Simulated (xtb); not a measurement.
HS, charge -1, singlet, at a GFN2-xTB geometry (a state made from the parent by changing its charge); xtb with GFN0-xTB.

The xtb input:
```
$ xtb mol.xyz --gfn 0 --chrg -1 --json

# file mol.xyz
2

S     -0.00000000    -0.00000000    -0.07864229
H      0.00000000     0.00000000     1.25827659
```

Question: Predict the main parts of the log of this xtb run.

Answer: 
```
   ID    Z sym.   atoms
    1   16 S      1
    2    1 H      2

           -------------------------------------------------
          |                Calculation Setup                |
           -------------------------------------------------

           -------------------------------------------------
          |                 G F N 0 - x T B                 |
           -------------------------------------------------

          ...................................................
          :                      SETUP                      :
          :.................................................:
          :  # basis functions                  12          :
          :  # atomic orbitals                  11          :
          :  # shells                            5          :
          :  # electrons                         8          :
          :  electronic temp.          300.0000000     K    :
          :  accuracy                    1.0000000          :
          :  -> integral cutoff          0.2500000E+02      :
          :  -> integral neglect         0.1000000E-07      :
          ...................................................

         :::::::::::::::::::::::::::::::::::::::::::::::::::::
         ::                     SUMMARY                     ::
         :::::::::::::::::::::::::::::::::::::::::::::::::::::
         :: total energy              -5.252499991833 Eh    ::
         :: gradient norm              0.002210415192 Eh/a0 ::
         :: HOMO-LUMO gap              6.719236975597 eV    ::
         ::.................................................::
         :: H0 energy                 -4.209550789324 Eh    ::
         :: repulsion energy           0.010202882986 Eh    ::
         :: electrostat energy        -1.053026005951 Eh    ::
         :: -> Gsolv                   0.000000000000 Eh    ::
         ::    -> Gsasa                0.000000000000 Eh    ::
         ::    -> Gshift               0.000000000000 Eh    ::
         :: dispersion energy         -0.000126079544 Eh    ::
         :: short-range corr.          0.000000000000 Eh    ::
         :: add. restraining           0.000000000000 Eh    ::
         :: total charge              -1.000000000000 e     ::
         :::::::::::::::::::::::::::::::::::::::::::::::::::::

           -------------------------------------------------
          |                Property Printout                |
           -------------------------------------------------

    * Orbital Energies and Occupations

         #    Occupation            Energy/Eh            Energy/eV
      -------------------------------------------------------------
         1        2.0000           -0.7552832             -20.5523
         2        2.0000           -0.5191023             -14.1255
         3        2.0000           -0.4151949             -11.2980
         4        2.0000           -0.4151949             -11.2980 (HOMO)
         5                         -0.1682675              -4.5788 (LUMO)
         6                         -0.0797001              -2.1687
         7                         -0.0138327              -0.3764
         8                         -0.0138327              -0.3764
         9                         -0.0138327              -0.3764
        10                         -0.0138327              -0.3764
        11                          0.6972907              18.9742
      -------------------------------------------------------------
                  HL-Gap            0.2469274 Eh            6.7192 eV
             Fermi-level            0.0000000 Eh            0.0000 eV

     #   Z          covCN         q      C6AA      α(0)
     1  16 S        0.922    -0.892   181.799    22.810
     2   1 H        0.922    -0.108     5.863     3.787

 Mol. C6AA /au·bohr⁶  :        252.826139
 Mol. C8AA /au·bohr⁸  :      10563.234018
 Mol. α(0) /au        :         26.596258

Wiberg/Mayer (AO) data.
largest (>0.10) Wiberg bond orders for each atom

 ---------------------------------------------------------------------------
     #   Z sym  total        # sym  WBO       # sym  WBO       # sym  WBO
 ---------------------------------------------------------------------------
     1  16 S    0.970 --     2 H    0.970
     2   1 H    0.970 --     1 S    0.970
 ---------------------------------------------------------------------------

Topologies differ in total number of bonds
Writing topology from bond orders to xtbtopo.mol

 dipole moment from electron density (au)
     X       Y       Z
  -0.0000   0.0000   0.7189  total (Debye):    1.827

           -------------------------------------------------
          | TOTAL ENERGY               -5.252499991833 Eh   |
          | GRADIENT NORM               0.002210415192 Eh/α |
          | HOMO-LUMO GAP               6.719236975597 eV   |
           -------------------------------------------------

normal termination of xtb
```
